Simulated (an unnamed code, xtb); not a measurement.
One start, two levels: CH8OSi2 (intended: SMILES OC[SiH2][SiH3]), force-field geometry of the drawing.

```xyz
12

O     -0.0747    -1.6112     2.0318
C     -0.2640    -0.4018     1.3525
Si     0.3987    -0.5329    -0.3928
Si     0.1131     1.4188    -1.4385
H     -0.7744    -2.2334     1.7017
H     -1.3422    -0.1277     1.3264
H      0.2904     0.4004     1.8816
H     -0.3284    -1.5868    -1.1156
H      1.8312    -0.8616    -0.3505
H      0.8381     2.4710    -0.7110
H      0.6323     1.3198    -2.8106
H     -1.3199     1.7457    -1.4752
```
Charge 0, spin multiplicity 1.

With GFN2-xTB (xtb 6.7.1) the first stationary point (very flat minimum (lowest mode 17 cm⁻¹; its symmetry is not resolved)) lies 5.22 kcal/mol below the start; the intended bonds are there; point group C1.

### Question
What does B3LYP (VWN5)/def2-TZVP, restricted as run in the unnamed code give from the same start?

### Answer
The same connectivity: the first stationary point (minimum) lies 5.05 kcal/mol below the start; the intended bonds are there; point group C1.
Bonds (Å): O1–C2 1.434, O1–H5 0.964, C2–Si3 1.907, C2–H6 1.098, C2–H7 1.092, Si3–Si4 2.356, Si3–H8 1.490, Si3–H9 1.485, Si4–H10 1.485, Si4–H11 1.484, Si4–H12 1.485; angles (°): C2–O1–H5 108.8, O1–C2–Si3 112.6, O1–C2–H6 111.1, O1–C2–H7 105.8, Si3–C2–H6 110.8, Si3–C2–H7 109.6, H6–C2–H7 106.5, C2–Si3–Si4 112.6, C2–Si3–H8 107.6, C2–Si3–H9 109.6, Si4–Si3–H8 109.2, Si4–Si3–H9 110.0, H8–Si3–H9 107.7, Si3–Si4–H10 110.7 (the first ones only). B3LYP (VWN5): Another start of this set ends 0.45 kcal/mol lower at this level (same bonds; that end against this one: another conformation, O–C–Si–Si torsions 53° against 177°; C1). Bonds are judged by distance (1.2 times the sum of covalent radii, 1.32 for bridging hydrogen, 1.5 where pieces are held stiffly; atoms across a flat four-ring of two O, N, S or halogen bridges, and doubly bridged s-block atoms, are not joined).
